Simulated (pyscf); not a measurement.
Hydrogen shift: O=Nb(OH)(Cl)–Cl -> O=Nb(OH)(Cl)–Cl

Gas phase, singlet surface, charge 0. Bonds broken: O1–H6. Bonds formed: O3–H6. PySCF, gas phase, ωB97X-D3(BJ)/def2-SVP geometries.

Transition state (Å):

```xyz
6

O      0.0122     0.8953     0.7195
Nb    -1.2278    -0.2250     0.1463
O     -0.2410    -0.3571    -1.3130
Cl    -3.2684     0.7665    -0.2109
Cl    -1.3343    -2.1730     1.3575
H      0.3435     0.4725    -0.4792
```

One imaginary mode, 2031i cm⁻¹; descent along it reached the two sides named.

```tsv
bond	change	reactant side (Å)	saddle	product side
O1–H6	breaks	0.965	1.314	3.2
O3–H6	forms	3.2	1.313	0.964
```

Electronic energies relative to the reactant's lowest minimum found (kcal/mol):

```csv
level,barrier,reaction energy,reverse barrier
ωB97X-D3(BJ)/def2-TZVP,49.3,0.0,49.3
PBE/def2-TZVP,41.6,0.0,41.6
r²SCAN/def2-TZVP,44.6,0.0,44.6
B3LYP-D3(BJ)/def2-TZVP,48.0,0.0,48.0
PBE0-D3(BJ)/def2-TZVP,46.1,0.0,46.1
M06-2X/def2-TZVP,49.7,0.0,49.7
ωB97M-D3(BJ)/def2-TZVP,49.1,0.0,49.1
HF/def2-TZVP,62.8,0.0,62.8
```

With ωB97M-D3(BJ)/def2-TZVP energies and thermal terms (ideal gas, 1 atm, RRHO with modes under 100 cm⁻¹ raised to 100, one conformer, R ln 2 for chiral ones without a mode under 150 cm⁻¹), in kcal/mol:

| T (K) | ΔH‡ | ΔG‡ | ΔH | ΔG |
|---|---|---|---|---|
| 298 | 46.5 | 47.5 | 0.0 | 0.0 |
| 600 | 45.7 | 48.9 | 0.0 | 0.0 |
| 900 | 45.1 | 50.7 | 0.0 | 0.0 |
| 1200 | 44.7 | 52.6 | 0.0 | 0.0 |

At the saddle there is also a short H–Nb contact that neither side keeps: the hydrogen passes between two oxygens bound to the same Nb, in a four-membered ring. The contact alone doesn't show that Nb assists the step. This is the saddle that the search found; another between the same sides may lie lower. Elements past Kr carry the def2 core potentials, without spin-orbit coupling.
